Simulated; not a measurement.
A nudged elastic band was laid between two geometries of AlClF2H2 (6 atoms, charge 0, multiplicity 1).

The calculation used RKS B3LYP-D4/def2-SVP.

```json
{
 "movable images": "7",
 "climbing image": "yes",
 "spring": "5.0 eV/Å²",
 "optimiser": "quadratic models (default)",
 "start path": "through a guess of the saddle point",
 "force threshold": "0.05 eV/Å",
 "iteration limit": "60",
 "end points": "relaxed"
}
```

Initial state:

```xyz
6
Properties=species:S:1:pos:R:3
Al -0.076 0.061 0.090
H -0.071 0.609 1.571
F 1.386 -0.073 -0.702
Cl -1.808 0.188 -1.103
F -0.180 -1.850 0.775
H -0.111 -1.810 1.711
```

Final state:

```xyz
6
Properties=species:S:1:pos:R:3
Al -0.085 -0.640 -0.263
H -0.045 0.168 1.839
F 1.381 0.091 -0.488
Cl -1.820 0.317 -0.897
F -0.130 -2.232 0.191
H -0.161 -0.580 1.960
```

(1) What changes between the two ends?

(2) Give the energies along the band, and the barrier.

(3) What is the geometry of the highest image?

(4) What are the harmonic wavenumbers there?

Results:

(1) Bonds broken: Al1–H2, F5–H6. Bonds formed: H2–H6. AlClF2H2 becomes AlClF2 + H2.

(2) It converged. The highest image is number 3 of 0 to 8, 0.159 eV above the first end and 1.253 eV above the last; the last end lies 1.094 eV below the first. A vibrational analysis at the climbing image gives one clearly imaginary mode, 693i cm⁻¹: a first-order saddle point. The orbitals stay closed-shell, which can raise the energy where a bond breaks towards radicals; this wasn't checked here.

```json
{"image": "0", "path coordinate (Å)": "0.00", "energy (eV)": "0.000", "Al1–H2 (Å)": "1.58", "F5–H6 (Å)": "0.94", "H2–H6 (Å)": "2.42"}
{"image": "1", "path coordinate (Å)": "0.31", "energy (eV)": "0.021", "Al1–H2 (Å)": "1.59", "F5–H6 (Å)": "0.95", "H2–H6 (Å)": "2.01"}
{"image": "2", "path coordinate (Å)": "0.62", "energy (eV)": "0.080", "Al1–H2 (Å)": "1.61", "F5–H6 (Å)": "0.97", "H2–H6 (Å)": "1.60"}
{"image": "3", "path coordinate (Å)": "0.94", "energy (eV)": "0.159", "Al1–H2 (Å)": "1.68", "F5–H6 (Å)": "1.08", "H2–H6 (Å)": "1.21"}
{"image": "4", "path coordinate (Å)": "1.19", "energy (eV)": "-0.085", "Al1–H2 (Å)": "1.77", "F5–H6 (Å)": "1.31", "H2–H6 (Å)": "0.97"}
{"image": "5", "path coordinate (Å)": "1.44", "energy (eV)": "-0.616", "Al1–H2 (Å)": "1.91", "F5–H6 (Å)": "1.58", "H2–H6 (Å)": "0.82"}
{"image": "6", "path coordinate (Å)": "1.69", "energy (eV)": "-0.939", "Al1–H2 (Å)": "2.07", "F5–H6 (Å)": "1.85", "H2–H6 (Å)": "0.78"}
{"image": "7", "path coordinate (Å)": "1.95", "energy (eV)": "-1.067", "Al1–H2 (Å)": "2.21", "F5–H6 (Å)": "2.14", "H2–H6 (Å)": "0.77"}
{"image": "8", "path coordinate (Å)": "2.20", "energy (eV)": "-1.094", "Al1–H2 (Å)": "2.25", "F5–H6 (Å)": "2.42", "H2–H6 (Å)": "0.77"}
```

(3) 
```xyz
6
Properties=species:S:1:pos:R:3
Al -0.077 -0.187 0.007
H -0.098 0.077 1.664
F 1.413 0.017 -0.690
Cl -1.818 0.248 -1.060
F -0.148 -1.896 0.830
H -0.132 -1.133 1.591
```

(4) 693i, 150, 197, 275, 459, 545, 691, 885, 1139, 1182, 1687, 2162 cm⁻¹.

The run took 2.5 min on 1 thread of Arm Neoverse V1, on a shared host, peak memory 0.14 GiB.
